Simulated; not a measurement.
Program: an electronic-structure code.

Input:

```yaml
crystal:
  periodic: [false, false, false]
  atoms:
    - { symbol: Ga, position_ang: [0.563406, 0.041948, -0.004845] }
    - { symbol: C, position_ang: [1.093151, -0.039517, 1.899246] }
    - { symbol: H, position_ang: [0.236872, -0.199882, 2.581666] }
    - { symbol: H, position_ang: [1.82767, -0.858748, 2.047855] }
    - { symbol: H, position_ang: [1.608659, 0.901265, 2.185189] }
    - { symbol: H, position_ang: [1.674593, 0.277951, -1.1131] }
    - { symbol: H, position_ang: [-0.94695, -0.123016, -0.458312] }
basis:
  gaussian: { orbitals: def2-SVP }
hamiltonian:
  xc: pbe
  dispersion: d4
neb:
  order_check: false
  images: 5
  f_tol: 0.05
  max_iterations: 3
  final_atoms:
    - { symbol: Ga, position_ang: [-0.47881154, 0.93082739, -0.69564377] }
    - { symbol: C, position_ang: [1.59504037, -0.11998551, 1.56596673] }
    - { symbol: H, position_ang: [0.56392972, -0.46492221, 1.33845085] }
    - { symbol: H, position_ang: [1.98922693, -0.7485686, 2.38737221] }
    - { symbol: H, position_ang: [1.58696728, 0.93886335, 1.88676134] }
    - { symbol: H, position_ang: [2.24528905, -0.2308349, 0.67759579] }
    - { symbol: H, position_ang: [4.55575918, 5.69462148, 5.97719585] }
  initial_path: idpp
```

Command:

```bash
$ dft run input.yaml --threads 1 --pin off --max-ram 2048MiB --backend cpu --events-out ev --progress --plain --runs-dir out
```

**Question.** Is this a sound run?

**Answer.** One atom of the last end point was typed 6 Å (or 6 cell lengths) along each axis away from where it belongs. The program accepted the input, but its numbers aren't properties of this system. It did not converge within its limit.

```
NEB end point (image 0): max|allowed force component| = 1.548e-2 eV/Å (the criterion of neb.relax_end_points is 1.000e-2)
WARN: NEB end point (image 6): max|allowed force component| = 8.319e-2 eV/Å (the criterion of neb.relax_end_points is 1.000e-2). That is over neb.f_tol: it is no minimum, so the barrier can be far off. Relax it first
NEB iter   1: max|band force component| = 3.877e0 eV/Å  barrier→ = 6.6968 eV  barrier← = 2.4627 eV  Δτ_max = 0.2000 Å  (835 SCF iters)
NEB iter   2: max|band force component| = 3.393e0 eV/Å  barrier→ = 6.2172 eV  barrier← = 1.9831 eV  Δτ_max = 0.2000 Å  (286 SCF iters)
NEB iter   3: max|band force component| = 6.512e0 eV/Å  barrier→ = 5.9412 eV  barrier← = 1.7072 eV  Δτ_max = 0.1015 Å  (308 SCF iters)
Error: NEB band did not converge after 3 iterations: max|band force component| = 6.51e0 eV/Å (threshold 5.0e-2); raise `neb.max_iterations` in a new run, which can start from the last band evaluated (`neb.initial_path`, with `crystal.atoms` and `neb.final_atoms` set to its first and last images), …
```

Timing: the PBE-D4/def2-SVP path search behind this (7 atoms in its input) lasted 29 s of wall time on one thread of Intel Xeon Platinum 8488C (Sapphire Rapids), with a peak memory of 0.15 GiB. The host was shared, so the time is rough. The program was a development build.
